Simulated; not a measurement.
Effect of the nuclear size on the seaborgium ion Sg+, [Rn] 5f14 6d3 7s2. Method: Dirac Kohn-Sham, BLYP, spin-unpolarised, spherical densities, finite nucleus; open shells fill j = l - 1/2 first; Fermi nuclear charge, rms radius 5.97 fm; computed with a radial shooting solver on a logarithmic mesh with Libxc functionals. The rms radius is varied about that value; shifts are against it.

rms radius (fm),total energy shift (eV),density at nucleus (e/bohr^3),1s1/2 shift (meV),2s1/2 shift (meV),6s1/2 shift (meV),6p1/2 shift (meV),7s1/2 shift (meV),6d3/2 shift (meV),7p1/2 (empty) shift (meV)
5.2924,-311,2.261e+07,-114000,-22600,-90.9,-5.33,-8.90,5.19,1.10
5.3759,-273,2.232e+07,-100000,-19800,-79.8,-4.68,-7.81,4.55,0.966
5.9666,0,2.053e+07,0.000,0.000,0.000,0.000,0.000,0.000,0.000
6.4141,210,1.937e+07,77200,15300,61.4,3.65,6.01,-3.51,-0.741
7.4105,689,1.724e+07,253000,49900,201,12.1,19.7,-11.5,-2.42

Slopes of the eigenvalues against <r^2> in GHz/fm^2, as finite differences over the two radii next to the reference (eigenvalue slopes, not the field-shift constants of lines): 1s1/2 3500000, 2s1/2 693000, 6s1/2 2790, 6p1/2 165, 7s1/2 273, 6d3/2 -159, 7p1/2 (empty) -33.7.

Time and hardware: 5 timed runs behind this took 0.29 to 0.3 s of wall time each (median 0.29 s), on one thread (processor not recorded).
